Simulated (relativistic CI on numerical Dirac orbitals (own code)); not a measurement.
Radial Dirac CI calculation of Sn.

Command:

```sh
python run_levels.py task.json out
```

Input:

```
atom Sn  Z=50  charge=0  electrons=50
nucleus A=120  rms_radius_fm=4.6519
hamiltonian dirac-coulomb  breit=on  qed=off  c_scale=2
orbitals kli  potential=per-configuration
slater_scale 1
correlation none
mixing on
grid step=0.0125 r_max=201.2
scf mixing=0.4 start=green max_iterations=150 tolerance=2e-08 node_fill=0.05
configurations
  [Kr] 4d10 5s2 5p2
end
```

Output:

```
SCF 1: [Kr] 4d10 5s2 5p2
 iter      energy (Ha)   residual   last orbital (Ha)
    1     -6057.672231   6.99e-01     -0.23528
    2     -6059.052886   2.92e-01     -0.21312
    3     -6059.242891   1.22e-01     -0.22686
    4     -6059.273730   1.36e-02     -0.24062
    5     -6059.273816   1.58e-03     -0.24128
    6     -6059.274031   1.18e-03     -0.24246
    7     -6059.273938   4.14e-05     -0.24235
    8     -6059.273948   6.76e-06     -0.24235
    9     -6059.273948   3.42e-06     -0.24235
   10     -6059.273948   4.59e-08     -0.24235
   11     -6059.273948   6.81e-09     -0.24235
orbital energies (Ha): 4s -4.7482  4p1/2 -3.3870  4p3/2 -3.3234  4d3/2 -1.1041  4d5/2 -1.0947  5s -0.4656  5p1/2 -0.2459  5p3/2 -0.2424
configuration averages (Ha): Dirac-Coulomb, Breit, QED
  5p2                          -6059.273948    1.074809    0.000000
levels: no., configuration, term, J, E (cm-1), weight
   1 5p2                    3P   0                0.0  1.00
   2 5p2                    3P   1              288.0  1.00
   3 5p2                    3P   2              801.4  1.00
   4 5p2                    1D   2             8060.7  1.00
   5 5p2                    1S   0            19302.6  1.00
lowest total energy -6058.218724 Ha
end: converged
```

Against the reference input this run has: QED terms off, speed of light × 2. The reference run ends at -6168.765362 Ha with Breit and QED terms. With a changed speed of light or nuclear radius the levels are not those of the real ion, and the QED model is not rescaled.

With so few configurations and no correlation, terms lie too far apart (by 10 to 50 % or more near neutrality), their order can be wrong, and levels of other configurations are missing.
